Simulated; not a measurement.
Trial structure: TeF3 (intended: SMILES F[Te](F)F), all coordinates scaled by 1.25.

```xyz
4

Te    -0.0528     0.0651     0.2132
F     -2.1632    -1.4086     0.0179
F     -0.0165     2.3156    -1.0187
F      2.2325    -0.9721     0.7876
```
Charge 0, spin multiplicity 2.

Calculation: PBE0/def2-TZVP with def2 ECPs, unrestricted.

After 26 energy evaluations the energy has fallen by 143.1 kcal/mol and the intended bonds are there. Against the start: Newly counted as bonds: Te1–F2 (2.58 → 1.94 Å), Te1–F3 (2.57 → 1.86 Å), Te1–F4 (2.57 → 1.94 Å). The end point (C2v): very flat minimum (lowest mode 11 cm⁻¹; its symmetry is not resolved).

Final geometry:
```xyz
4

Te    -0.0020    -0.4922     0.2803
F     -1.8933    -0.4962    -0.1513
F      0.0067     1.1181    -0.6485
F      1.8886    -0.1297     0.5196
```

At the end point <S²> = 0.75. On the way the run lingered on a plateau 12.7 kcal/mol above its end. Spin–orbit coupling is left out, which matters for heavy atoms. Bonds are judged by distance (1.2 times the sum of covalent radii, 1.32 for bridging hydrogen, 1.5 where pieces are held stiffly; atoms across a flat four-ring of two O, N, S or halogen bridges, and doubly bridged s-block atoms, are not joined).
